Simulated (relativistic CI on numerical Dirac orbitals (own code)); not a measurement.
## Level scheme of Sg⁵⁰⁺

These numbers are calculated, not measured: Dirac-Coulomb-Breit CI, KLI orbitals optimised for each configuration, model QED (radiative potential, 1s self-energy scaled to tabulated hydrogen-like ionisation energies), unscaled Slater integrals (own radial code, finite nucleus).

CI space (outside the closed core [Ar] 3d10): 4s2 4p6 4d10 4f10, 4s2 4p6 4d9 4f11, 4s2 4p6 4d8 4f12, 4s2 4p6 4d10 4f9 5s, 4s2 4p5 4d10 4f11, 4s2 4p6 4d10 4f8 5s2, 4s2 4p6 4d10 4f9 5p, 4s2 4p6 4d10 4f8 5s 5p, 4s2 4p6 4d9 4f10 5s, 4s2 4p4 4d10 4f12, 4s 4p6 4d10 4f11, 4s2 4p5 4d9 4f12, 4p6 4d10 4f12, 4s 4p6 4d9 4f12, 4p6 4d10 4f11 5s, 4p6 4d10 4f11 5p, 4p6 4d10 4f10 5s2. Levels of other configurations are missing.

The lowest level is 4s2 4p6 4d10 4f10 5I_8, with 51 % of that term; Hund's rules for 4s2 4p6 4d10 4f10 give 5I with J = 8, in agreement.

| No. | Configuration | Term | J | E (cm⁻¹) | % | Lifetime (s) | jj configuration (%) |
| --- | --- | --- | --- | --- | --- | --- | --- |
| 1 | 4s2 4p6 4d10 4f10 | 5I | 8 | 0 | 51 |  | 4f7/2^4 (97) |
| 2 | 4s2 4p6 4d10 4f10 | 3G | 5 | 60158 | 47 |  | 4f7/2^4 (98) |
| 3 | 4s2 4p6 4d10 4f10 | 3D | 2 | 68738 | 29 |  | 4f7/2^4 (99) |
| 4 | 4s2 4p6 4d10 4f10 | 3H | 6 | 103027 | 48 | 3.09e-02 | 4f7/2^4 (92) |
| 5 | 4s2 4p6 4d10 4f10 | 3F | 4 | 117778 | 50 | 3.25e+00 | 4f7/2^4 (94) |
| 6 | 4s2 4p6 4d10 4f10 | 3F | 4 | 125245 | 37 | 5.30e-02 | 4f7/2^4 (95) |
| 7 | 4s2 4p6 4d10 4f10 | 1D | 2 | 174282 | 28 | 4.87e-03 | 4f7/2^4 (90) |
| 8 | 4s2 4p6 4d10 4f10 | 5I | 7 | 217419 | 73 | 2.83e-06 | 4f5/2^5 4f7/2^5 (98) |
| 9 | 4s2 4p6 4d10 4f10 | 5I | 8 | 250620 | 38 | 4.45e-06 | 4f5/2^5 4f7/2^5 (95) |
| 10 | 4s2 4p6 4d10 4f10 | 3P | 0 | 266020 | 55 | 2.32e-01 | 4f7/2^4 (86) |
| 11 | 4s2 4p6 4d10 4f10 | 5F | 5 | 274369 | 37 | 4.50e-06 | 4f5/2^5 4f7/2^5 (97) |
| 12 | 4s2 4p6 4d10 4f10 | 3G | 4 | 276936 | 38 | 3.31e-06 | 4f5/2^5 4f7/2^5 (98) |
| 13 | 4s2 4p6 4d10 4f10 | 5G | 6 | 282807 | 40 | 9.15e-06 | 4f5/2^5 4f7/2^5 (94) |
| 14 | 4s2 4p6 4d10 4f10 | 5F | 3 | 288565 | 40 | 5.62e-06 | 4f5/2^5 4f7/2^5 (99) |
| 15 | 4s2 4p6 4d10 4f10 | 3D | 1 | 288900 | 53 | 4.13e-06 | 4f5/2^5 4f7/2^5 (99) |
| 16 | 4s2 4p6 4d10 4f10 | 3L | 9 | 290399 | 79 | 3.36e-05 | 4f5/2^5 4f7/2^5 (100) |
| 17 | 4s2 4p6 4d10 4f10 | 5S | 2 | 291273 | 36 | 4.94e-06 | 4f5/2^5 4f7/2^5 (97) |
| 18 | 4s2 4p6 4d10 4f10 | 5G | 5 | 310264 | 48 | 4.45e-06 | 4f5/2^5 4f7/2^5 (94) |
| 19 | 4s2 4p6 4d10 4f10 | 3I | 7 | 312926 | 50 | 2.44e-05 | 4f5/2^5 4f7/2^5 (97) |
| 20 | 4s2 4p6 4d10 4f10 | 3M | 10 | 320880 | 82 | 8.36e-03 | 4f5/2^5 4f7/2^5 (98) |
| 21 | 4s2 4p6 4d10 4f10 | 5D | 4 | 324397 | 31 | 7.01e-06 | 4f5/2^5 4f7/2^5 (95) |
| 22 | 4s2 4p6 4d10 4f10 | 3F | 3 | 324488 | 45 | 3.96e-06 | 4f5/2^5 4f7/2^5 (97) |
| 23 | 4s2 4p6 4d10 4f10 | 1I | 6 | 341290 | 33 | 2.67e-05 | 4f5/2^5 4f7/2^5 (97) |
| 24 | 4s2 4p6 4d10 4f10 | 3G | 5 | 347009 | 29 | 1.07e-05 | 4f5/2^5 4f7/2^5 (96) |
| 25 | 4s2 4p6 4d10 4f10 | 5D | 3 | 355641 | 41 | 4.82e-06 | 4f5/2^5 4f7/2^5 (96) |
| 26 | 4s2 4p6 4d10 4f10 | 3H | 4 | 358781 | 35 | 1.19e-05 | 4f5/2^5 4f7/2^5 (98) |
| 27 | 4s2 4p6 4d10 4f10 | 3H | 6 | 359788 | 27 | 8.18e-06 | 4f5/2^5 4f7/2^5 (92) |
| 28 | 4s2 4p6 4d10 4f10 | 1D | 2 | 360568 | 32 | 3.03e-05 | 4f5/2^5 4f7/2^5 (93) |
| 29 | 4s2 4p6 4d10 4f10 | 1L | 8 | 371718 | 40 | 2.67e-04 | 4f5/2^5 4f7/2^5 (95) |
| 30 | 4s2 4p6 4d10 4f10 | 1K | 7 | 391266 | 36 | 3.49e-05 | 4f5/2^5 4f7/2^5 (96) |
| 31 | 4s2 4p6 4d10 4f10 | 5D | 1 | 399261 | 45 | 4.34e-06 | 4f5/2^5 4f7/2^5 (94) |
| 32 | 4s2 4p6 4d10 4f10 | 3F | 2 | 400857 | 56 | 8.07e-06 | 4f5/2^5 4f7/2^5 (94) |
| 33 | 4s2 4p6 4d10 4f10 | 1G | 4 | 403941 | 32 | 7.72e-06 | 4f5/2^5 4f7/2^5 (92) |
| 34 | 4s2 4p6 4d10 4f10 | 3G | 3 | 407421 | 39 | 2.81e-05 | 4f5/2^5 4f7/2^5 (94) |
| 35 | 4s2 4p6 4d10 4f10 | 3H | 5 | 420372 | 45 | 8.72e-06 | 4f5/2^5 4f7/2^5 (95) |
| 36 | 4s2 4p6 4d10 4f10 | 5I | 6 | 460967 | 62 | 1.53e-06 | 4f5/2^4 4f7/2^6 (96) |
| 37 | 4s2 4p6 4d10 4f10 | 3G | 4 | 484849 | 48 | 1.46e-05 | 4f5/2^5 4f7/2^5 (87) |
| 38 | 4s2 4p6 4d10 4f10 | 3I | 6 | 493410 | 43 | 5.83e-05 | 4f5/2^5 4f7/2^5 (92) |
| 39 | 4s2 4p6 4d10 4f10 | 5I | 5 | 494678 | 35 | 2.20e-06 | 4f5/2^4 4f7/2^6 (94) |
| 40 | 4s2 4p6 4d10 4f10 | 3P | 0 | 497922 | 95 | 1.81e-05 | 4f5/2^5 4f7/2^5 (54) |
| 41 | 4s2 4p6 4d10 4f10 | 3F | 3 | 501455 | 48 | 7.28e-06 | 4f5/2^5 4f7/2^5 (95) |
| 42 | 4s2 4p6 4d10 4f10 | 5I | 4 | 505573 | 28 | 1.90e-06 | 4f5/2^4 4f7/2^6 (94) |
| 43 | 4s2 4p6 4d10 4f10 | 3I | 7 | 505645 | 30 | 2.43e-06 | 4f5/2^4 4f7/2^6 (94) |
| 44 | 4s2 4p6 4d10 4f10 | 5F | 2 | 506838 | 50 | 2.78e-06 | 4f5/2^4 4f7/2^6 (77) |
| 45 | 4s2 4p6 4d10 4f10 | 3K | 8 | 507892 | 38 | 2.45e-06 | 4f5/2^4 4f7/2^6 (97) |

Energies count from the lowest computed level; lifetimes are radiative, by E1, M1, E2, M2 decay to levels of this space only; some are left blank where a channel outside the calculation adds to the decay or the decay crosses a small, uncertain gap. Filled j subshells are mostly left out of the jj labels.

The mean weight of the leading LS term, summed over parents, in these 45 levels is 45 %, and that of the leading jj configuration (from the same eigenvectors) 94 %, so jj coupling describes them better and the LS labels are nominal.

At this charge energies of transitions that change n are usually good to better than 1 %, and those within a shell (Δn = 0) to a few per cent.

LS names give the leading component of a level, which can be under half, so a name can repeat, a term be missing and a line seem to break the LS rules.

Run time: the run behind this needed 19 s of wall time on one thread (processor not recorded).
